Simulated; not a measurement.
HgI (SMILES [I][Hg]), doublet, geometry from GFN2-xTB (such geometries of metal compounds can be far from the true shape) (the spin is typed, not shown lowest) (core potentials on Hg, I).

Input for the program:
Input:
```yaml
crystal:
  periodic: [false, false, false]
  atoms:
    - {symbol: Hg, position_ang: [-0.00000000, -0.00000000, -1.18466166]}
    - {symbol: I, position_ang: [0.00000000, 0.00000000, 1.78816854]}
basis:
  gaussian:
    orbitals: def2-SVPD
hamiltonian:
  xc: {name: wB97X}
magnetization: {spin_polarized: true, initial_magnetization: 1}
accuracy: high
```

Task: What number of basis functions does WB97X/def2-SVPD give?

Result: 70

Task: Give the total energy at the level WB97X/def2-SVPD.

Result: -451.275321 Ha

Task: What <S^2> does WB97X/def2-SVPD give?

Result: 0.762
